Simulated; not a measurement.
Fractional charge and spin in the 6s shell of uranium: the spin-up occupation runs from 0 to 1 and the spin-down occupation from 0 to 1; the fullest corner is U2+, [Xe] 4f14 5d10 5f(up 2, down 2) 6p6 6s(up 1, down 1). Calculated with a radial shooting solver on a logarithmic mesh with Libxc functionals: scalar-relativistic Kohn-Sham, PBE, spin-polarised, spherical densities, point nucleus. Energy (eV) minus the two flat planes that join the four corners (they meet along the diagonal where the two added fractions sum to one electron); zero is where a piecewise linear energy would lie.

down \ up,0,0.25,0.5,0.75,1
0,0.000,-1.211,-1.608,-1.201,0.000
0.25,-1.211,-1.555,-1.096,0.155,-1.128
0.5,-1.608,-1.096,0.207,-1.025,-1.493
0.75,-1.201,0.155,-1.025,-1.442,-1.111
1,0.000,-1.128,-1.493,-1.111,0.000

Corners above the fullest one (they belong to U3+ and the next ion): (up 1, down 0) 63.930 eV, (up 0, down 1) 63.930 eV, (up 0, down 0) 141.12 eV. With half an added electron in each spin the energy lies 0.207 eV from the planes, and with half an added electron in spin up alone -1.608 eV. The planes are only a guide here: the flat-plane condition holds for ground states with one frontier orbital, while this shell lies below other occupied shells, so the corners above the fullest one are inner-hole states and not the ground states of those ions.

Cost: 15 timed runs behind this took 0.73 to 0.86 s of wall time each (median 0.79 s), on one thread (processor not recorded).
